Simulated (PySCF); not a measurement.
Trends in electronic spectra. Method used: TDDFT B3LYP/def2-SVPD, vertical, gas phase, core orbitals frozen in the response in PySCF. Geometries: PBE0-D3(BJ)/def2-SVP; one conformer of each isolated species. Triplets are in the Tamm–Dancoff approximation. Atoms past krypton carry core potentials; spin–orbit coupling is left out.

Task: Rank by computed lowest singlet excitation energy, lowest first.
A. `C[S][GeH3]`
B. `F[C@H]1[C@H](C(Cl)Cl)C1`
C. `FC/C=C/C(Cl)Cl`
D. `C#Cc1ccncc1`
E. `[SiH3]C#[C][GeH2][CH2]Cl`
F. `[H][Sb]([H])[S]C`
G. `Cl[Se]Cl`

Result: G (2.55 eV), F (3.96 eV), D (4.35 eV), A (5.06 eV), E (5.50 eV), C (6.22 eV), B (6.65 eV).

| SMILES | S1 (eV) | LUMO (eV) | T1 (eV) | f (S1) | gap (eV) | S1 mainly |
| --- | --- | --- | --- | --- | --- | --- |
| Cl[Se]Cl | 2.55 | -3.24 | 1.85 | 0.001 | 3.70 | H→L (100%) |
| [H][Sb]([H])[S]C | 3.96 | -1.42 | 3.58 | 0.003 | 5.04 | H→L (99%) |
| C#Cc1ccncc1 | 4.35 | -1.85 | 3.64 | 0.002 | 5.51 | H→L (99%) |
| C[S][GeH3] | 5.06 | -0.43 | 4.69 | 0.009 | 6.15 | H→L (96%) |
| [SiH3]C#[C][GeH2][CH2]Cl | 5.50 | -1.04 | – | 0.000 | 6.73 | H-1→L (78%) |
| FC/C=C/C(Cl)Cl | 6.22 | -1.12 | – | 0.000 | 6.67 | H→L+1 (95%) |
| F[C@@H]1C[C@H]1C(Cl)Cl | 6.65 | -0.59 | – | 0.004 | 7.76 | H→L (92%) |

H and L stand for HOMO and LUMO; a dash means that no computed state gives the value.

- `Cl[Se]Cl`: Löwdin shares by element: HOMO selenium 62%, chlorine 38%; LUMO chlorine 51%, selenium 49%.
- `[H][Sb]([H])[S]C`: Löwdin shares by element: HOMO sulfur 73%, carbon 11%, antimony 6%; LUMO antimony 53%, sulfur 29%, hydrogen 12% or more.
- `C#Cc1ccncc1`: Löwdin shares by element: HOMO nitrogen 61%, carbon 26% or more; LUMO carbon 42% or more, nitrogen 18% (atoms not listed hold the other 41%).
- `C[S][GeH3]`: Löwdin shares by element: HOMO sulfur 72%, carbon 11%, germanium 9%; LUMO sulfur 33%, germanium 31%, hydrogen 23% or more.
- `[SiH3]C#[C][GeH2][CH2]Cl`: Löwdin shares by element: HOMO carbon 54%, chlorine 27% (atoms not listed hold the other 19%); LUMO carbon 46% or more, germanium 14%, silicon 11% (atoms not listed hold the other 29%).
- `FC/C=C/C(Cl)Cl`: Löwdin shares by element: HOMO carbon 57% or more, chlorine 26% (atoms not listed hold the other 17%); LUMO carbon 52% or more, chlorine 22% (atoms not listed hold the other 26%).
- `F[C@@H]1C[C@H]1C(Cl)Cl`: Löwdin shares by element: HOMO chlorine 47%, carbon 31% or more (atoms not listed hold the other 22%); LUMO chlorine 64%, carbon 25% or more.

Time and hardware: 7 timed runs behind this (TDDFT B3LYP/def2-SVPD; inputs of 3 to 13 atoms) needed 4.4 s to 1.8 min of wall time each (median 64 s), on one thread of Arm Neoverse N1 (where recorded). Some hosts were shared with other jobs, which can slow a run.
